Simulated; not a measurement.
`F[CH2][AlH][SiH3]` → `F[SiH2][CH2][AlH2]`  (isomerisation)

Gas-phase electronic energies from the program, PBE0-D4/def2-TZVP geometries. CCSD(T)/CBS adds triple-zeta CCSD(T) − MP2 to the extrapolated MP2 energy (def2 sets, frozen cores). DFT in def2-TZVPP. Each species was taken in one conformer, which may not be the lowest.

`F[CH2][AlH][SiH3]`:

Cartesian coordinates in Å:
```
F -1.905 -1.148 -0.005
C -1.879 0.252 -0.041
Al -0.019 0.941 -0.025
Si 1.835 -0.665 0.050
H -2.429 0.573 -0.935
H -2.461 0.618 0.816
H 0.160 2.522 -0.062
H 3.171 -0.005 0.053
H 1.745 -1.510 1.276
H 1.783 -1.578 -1.127
```

`F[SiH2][CH2][AlH2]`:

Cartesian coordinates in Å:
```
F -1.224 -2.450 -0.582
Si -0.030 -1.402 -0.355
C -0.678 0.262 0.092
Al 0.644 1.667 0.400
H 0.824 -1.952 0.728
H 0.743 -1.352 -1.623
H -1.340 0.594 -0.718
H -1.273 0.154 1.007
H 1.102 2.591 -0.805
H 1.232 1.886 1.856
```

(1) Is it downhill or uphill in electronic energy at CCSD(T)/CBS, and by how much? (An estimate is asked.)

(2) What do these levels give: r2SCAN-D4, r2SCANh-D4, PBE, r2SCAN, SCS-MP2/def2-TZVPP, MP2/def2-QZVPP? (An estimate is asked.)

Largest T1 diagnostic among the species: 0.012.

Results:

(1) The program gave: Downhill: ΔE = -265.5 kJ/mol.

(2) The calculation gave: r2SCAN-D4 -255.7, r2SCANh-D4 -258.2, PBE -228.5, r2SCAN -255.4, SCS-MP2/def2-TZVPP -274.2, MP2/def2-QZVPP -286.0 kJ/mol.

The D4 term adds −3.0 kJ/mol with B3LYP and −1.4 kJ/mol with PBE0; it sums over pairs of atoms, weighted by their polarisabilities, and B3LYP, whose exchange is more repulsive, gets the larger term. From BLYP to BHLYP (50 % exact exchange), in def2-TZVPP and without D4, ΔE moves by −24.9 kJ/mol.

B3LYP here is the variant with VWN-RPA as its local correlation; programs differ in this.

Wall times of runs on species here (10 atoms): PBE0-D4/def2-TZVPP single point (2 runs), 4.1 to 4.3 s each; r2SCAN-D4/def2-TZVPP single point (2 runs), 7 to 8 s each; r2SCANh-D4/def2-TZVPP single point (2 runs), 7.5 to 8 s each; PBE0-D4/def2-TZVP relaxation (2 runs), 36 to 46 s each; CCSD(T)/def2-TZVPP single point (2 runs), 1.9 to 2 min each; PBE0-D4/def2-TZVP vibrational analysis (2 runs), 2.8 to 2.9 min each. They ran on 2 threads of Arm Neoverse V1. The hosts were shared, so the times are rough. The program was a development build.
